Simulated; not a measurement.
The numbers below are computed, except where a source is named.
Q: The mean radii <r> (bohr) of the occupied orbitals of an atom or ion are listed with their occupations. Code: a radial shooting solver on a logarithmic mesh with Libxc functionals. Model: Dirac Kohn-Sham, BLYP, spin-unpolarised, spherical densities, point nucleus.

orbital  occ.      <r>
1s1/2       2  0.01216
2s1/2       2  0.05020
2p1/2       2  0.04023
2p3/2       4  0.05148
3s1/2       2   0.1313
3p1/2       2   0.1228
3p3/2       4   0.1430
3d3/2       4   0.1227
3d5/2       6   0.1285
4s1/2       2   0.2835
4p1/2       2   0.2808
4p3/2       4   0.3193
4d3/2       4   0.3133
4d5/2       6   0.3244
4f5/2       6   0.3076
4f7/2       8   0.3129
5s1/2       2   0.5779
5p1/2       2   0.5962
5p3/2       4   0.6776
5d3/2       4   0.7430
5d5/2       6   0.7710
6s1/2       2    1.275
6p1/2       2    1.423
6p3/2       3    1.701
5f5/2       6    1.125
5f7/2       5    1.170
7s1/2       2    3.703
6d3/2       1    3.138

Name the element and its charge. Open shells, if any, fill j = l - 1/2 first.

A: Z = 99, einsteinium, charge 0: Es in [Hg] 5f11 6p5 7s2 6d1. The 1s radius gives Z: for a bare nucleus <r> = (2 gamma + 1)/(2Z) with gamma = sqrt(1 - (Z/c)^2), 0.01203 bohr for Z = 99, and screening makes it slightly larger (0.01216 here). The occupations add up to 99, and the charge is Z minus that.

Timing: the calculation behind this needed 0.3 s of wall time on one thread (processor not recorded).
